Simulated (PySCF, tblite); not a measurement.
Compound: C5H13NO3Si.
SMILES: `C[C@@H](C=O)O[Si@H](O)N(C)C`

Jobs on this species (23 atoms, 88 electrons) with PySCF (density fitting) and tblite. Hardware of each: one thread, Intel Xeon at 2.50 GHz (x86_64), on a shared host. Times come from a shared host and carry two figures at best.

| level and settings | work | basis functions | SCF cycles | wall time |
| --- | --- | --- | --- | --- |
| GFN2-xTB | L-BFGS relaxation | – | – | – |
| GFN2-xTB | Hessian by finite differences | – | – | – |
| PBE0/pcSseg-1 | shieldings, charges and field gradients | 242 | 14 | 2.5 min |

Fill in the missing figures.

---

Species: C4H10N2SeSi2.
SMILES: `C[C@@H]1C[Se][Si@@]1(C#N)N[SiH3]`

Jobs on this species (19 atoms, 110 electrons) with PySCF (density fitting) and tblite. Hardware of each: an Arm Neoverse N1 with one thread, no GPU, on a shared host. Other jobs ran on the host; a repeat could differ by tens of per cent or more.

| level and settings | work | basis functions | SCF cycles | wall time |
| --- | --- | --- | --- | --- |
| GFN2-xTB | Hessian by finite differences | – | – | – |
| PBE0/pcSseg-1 | shieldings, ring-centre shieldings, charges and field gradients, density and orbital grids written | 241 | 13 | 2.0 min |
| GFN2-xTB | L-BFGS relaxation | – | – | – |

Question: Fill in the missing figures.

Answer: 
